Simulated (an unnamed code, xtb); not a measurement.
Breaking the Ga1–H2 bond in GaH3 (SMILES [GaH3]) (multiplicity 1 held, fragments rigid). Energies count from the point at 1.570 Å.
Geometry at that point (charge 0, multiplicity 1):
```xyz
4

Ga     0.000     0.000     0.000
H      1.566    -0.109    -0.021
H     -0.877    -1.302     0.006
H     -0.689     1.411     0.014
```

| level | energy at R = 5.024 Å (kcal/mol) | cost |
|---|---|---|
| GFN2-xTB | 92.68 | - |
| U-HF/cc-pVTZ | 64.57 | - |
| R-PBE/cc-pVTZ | 104.78 | ×1 |
| R-r2SCAN/cc-pVTZ | 114.16 | ×2 |
| U-r2SCAN/cc-pVTZ | 81.95 | - |
| R-B3LYP/cc-pVTZ | 114.54 | ×0.9 |
| U-B3LYP/cc-pVTZ | 83.24 | - |
| R-wB97X-V/cc-pVTZ | 143.44 | ×2 |
| U-wB97X-V/cc-pVTZ | 86.08 | - |
| R-MP2/cc-pVTZ | 117.13 | - |
| R-SCS-MP2/cc-pVTZ | 110.55 | - |
| R-CCSD/cc-pVTZ | 90.21 | - |
| R-CCSD(T)/cc-pVTZ | 75.49 | ×2 |
| U-CCSD(T)/cc-pVTZ | 83.21 | - |
| R-CCSDT/cc-pVTZ | 83.70 | - |
| R-CCSDT(Q)/cc-pVTZ | 82.87 | ×30 |
| CASSCF(2,2)/cc-pVTZ | 74.18 | - |
| SC-NEVPT2 on CASSCF(2,2)/cc-pVTZ | 80.27 | - |
| FIC-MRCISD on CASSCF(2,2)/cc-pVTZ | 83.03 | - |
| FIC-MRCISD+Q on CASSCF(2,2)/cc-pVTZ | 83.54 | - |

The rows run from 64.57 (U-HF/cc-pVTZ) to 143.44 kcal/mol (R-wB97X-V/cc-pVTZ). In cc-pVTZ the value moves R-MP2 117.13, R-CCSD 90.21, R-CCSD(T) 75.49, a shift of -41.64 from R-MP2 to R-CCSD(T). At this length R-CCSD ends too high and R-CCSD(T) falls too low (R-CCSDT gives 83.70, FIC-MRCISD+Q 83.54), which is a failure of these methods on a closed-shell reference and not the bond's true energy. The 3 U-functionals in cc-pVTZ without D3 or D4 span 4.13, from U-r2SCAN to U-wB97X-V.

Restricted levels (R-, RO-) in cc, def2 and unpolarised 6-31G sets keep to the state of the molecule at rest. U- levels take the lowest unrestricted solution at each point, which mixes spins at long bonds. Active spaces are followed from a long bond inwards. Levels need not reach the same state.

Frozen-core correlation. Filled d and f shells under p-block atoms count as core.

Doubts at one or more of the structures used: a spin-contaminated determinant (U-HF/cc-pVTZ, U-r2SCAN/cc-pVTZ, U-B3LYP/cc-pVTZ, U-wB97X-V/cc-pVTZ, U-CCSD(T)/cc-pVTZ); a restricted determinant that unrestricted orbitals would lower (R-PBE/cc-pVTZ, R-r2SCAN/cc-pVTZ, R-B3LYP/cc-pVTZ, R-wB97X-V/cc-pVTZ, R-MP2/cc-pVTZ, R-SCS-MP2/cc-pVTZ, R-CCSD/cc-pVTZ, R-CCSD(T)/cc-pVTZ, R-CCSDT/cc-pVTZ, R-CCSDT(Q)/cc-pVTZ); other coupled-cluster roots lie near (R-CCSD/cc-pVTZ, R-CCSD(T)/cc-pVTZ, R-CCSDT/cc-pVTZ, R-CCSDT(Q)/cc-pVTZ); T1 above 0.05 (R-CCSD/cc-pVTZ, R-CCSD(T)/cc-pVTZ, R-CCSDT/cc-pVTZ, R-CCSDT(Q)/cc-pVTZ).

Run with the unnamed code (Gaussian basis) for Hartree–Fock, density functionals and correlated methods; xtb for the GFN methods.  The GFN methods have no spin term and hold the electronic entropy of 300 K.

Costs are rough ratios of core time to R-PBE/cc-pVTZ (about 1.9 s over the structures, on one shared machine); a dash marks a level with no comparable run of its own.

The unnamed code is an electronic-structure program.
